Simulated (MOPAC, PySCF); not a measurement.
C4H8O, SMILES `C1(OC)CC1` (C–O–C–C torsion 83°), neutral singlet in the gas phase. 

Cartesian coordinates (Å):
SMILES: COC1CC1
```xyz
13

C      1.9202    -0.2214    -0.3809
O      0.9705    -0.0155     0.6483
C     -0.3104    -0.4341     0.2905
C     -1.1790     0.4867    -0.5197
C     -1.4447     0.2607     0.9540
H      1.6549     0.3368    -1.2859
H      2.0050    -1.2845    -0.6378
H      2.8800     0.1316    -0.0071
H     -0.3943    -1.5033     0.1063
H     -0.7511     1.4404    -0.7981
H     -1.8590     0.0605    -1.2453
H     -2.3071    -0.3225     1.2467
H     -1.1851     1.0646     1.6289
```
Charge 0, spin multiplicity 1.

All levels are single points at this geometry (B3LYP-D3(BJ)/def2-TZVP); Pople sets use spherical d functions. Orbital energies aren't observables, and empty levels follow the basis.

```json
[
 {"level": "M06-2X/def2-TZVP in PySCF", "HOMO (eV)": "-8.63", "LUMO (eV)": "2.17", "gap (eV)": "10.81", "dipole (D)": "1.25", "vertical IE, Delta-SCF (eV)": "9.62"},
 {"level": "PBE-D3(BJ)/def2-TZVP in PySCF", "HOMO (eV)": "-5.71", "LUMO (eV)": "0.71", "gap (eV)": "6.42", "dipole (D)": "1.10", "vertical IE, Delta-SCF (eV)": "9.05"},
 {"level": "B3LYP/6-311+G** in PySCF", "HOMO (eV)": "-7.00", "LUMO (eV)": "0.22", "gap (eV)": "7.22", "dipole (D)": "1.35", "vertical IE, Delta-SCF (eV)": "–"},
 {"level": "B3LYP/6-31G* in PySCF", "HOMO (eV)": "-6.62", "LUMO (eV)": "2.64", "gap (eV)": "9.26", "dipole (D)": "1.19", "vertical IE, Delta-SCF (eV)": "9.13"},
 {"level": "HF/3-21G in PySCF", "HOMO (eV)": "-10.52", "LUMO (eV)": "7.18", "gap (eV)": "17.69", "dipole (D)": "1.67", "vertical IE, Delta-SCF (eV)": "–"},
 {"level": "HF/6-31G* in PySCF", "HOMO (eV)": "-10.57", "LUMO (eV)": "6.58", "gap (eV)": "17.16", "dipole (D)": "1.45", "vertical IE, Delta-SCF (eV)": "–"},
 {"level": "HF/STO-3G in PySCF", "HOMO (eV)": "-8.69", "LUMO (eV)": "13.22", "gap (eV)": "21.91", "dipole (D)": "1.21", "vertical IE, Delta-SCF (eV)": "–"},
 {"level": "AM1 in MOPAC", "HOMO (eV)": "-10.43", "LUMO (eV)": "2.66", "gap (eV)": "13.09", "dipole (D)": "1.35", "vertical IE, Delta-SCF (eV)": "–"},
 {"level": "PM7 in MOPAC", "HOMO (eV)": "-10.01", "LUMO (eV)": "2.08", "gap (eV)": "12.08", "dipole (D)": "1.56", "vertical IE, Delta-SCF (eV)": "–"}
]
```
